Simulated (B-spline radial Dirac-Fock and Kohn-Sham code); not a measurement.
Successive ionisation energies of rutherfordium: Dirac-Fock against NIST

Level of theory: multi-electron Dirac-Fock with separately optimised hole states, Breit and Lamb-shift corrections added in first order; a B-spline atomic structure program. Each value is the difference of the configuration-average energies of two neighbouring ions in their tabulated ground configurations. Correlation and solid-state effects are left out. NIST's values refer to the lowest levels; many for high charge states are themselves semi-empirical or theoretical. Where a p, d or f shell is open in either ion the computed value averages over both j values and all terms, while the table refers to the lowest levels; that difference holds spin-orbit splitting (largest in heavy or highly charged ions), term energies where several electrons share open shells, and correlation, and it can reach 10 % or more.

```csv
ion,configuration,computed (eV),NIST (eV),kind,NIST − computed (eV)
Rf⁷³⁺,[Ar] 3d10 4s2 4p1,5785.8,6200 ± 90,theoretical,+414.17
Rf⁷⁴⁺,[Ar] 3d10 4s2,6468.9,6470 ± 90,theoretical,+1.06
Rf⁷⁵⁺,[Ar] 3d10 4s1,6571.5,6570 ± 100,theoretical,-1.52
Rf⁷⁶⁺,[Ar] 3d10,10304.8,10170 ± 110,theoretical,-134.80
Rf⁷⁷⁺,[Ar] 3d9,10507.2,10360 ± 120,theoretical,-147.18
Rf⁷⁸⁺,[Ar] 3d8,10711.2,10560 ± 120,theoretical,-151.20
Rf⁷⁹⁺,[Ar] 3d7,10916.8,10780 ± 140,theoretical,-136.85
Rf⁸⁰⁺,[Ar] 3d6,11124.1,10980 ± 150,theoretical,-144.13
```

Task: Where in this range is the largest relative jump, and why?

Result: From Rf⁷⁵⁺ (6571.5 eV) to Rf⁷⁶⁺ (10304.8 eV), a factor of 1.57. The configuration goes from [Ar] 3d10 4s1 to [Ar] 3d10, so the next electron comes out of a deeper subshell.
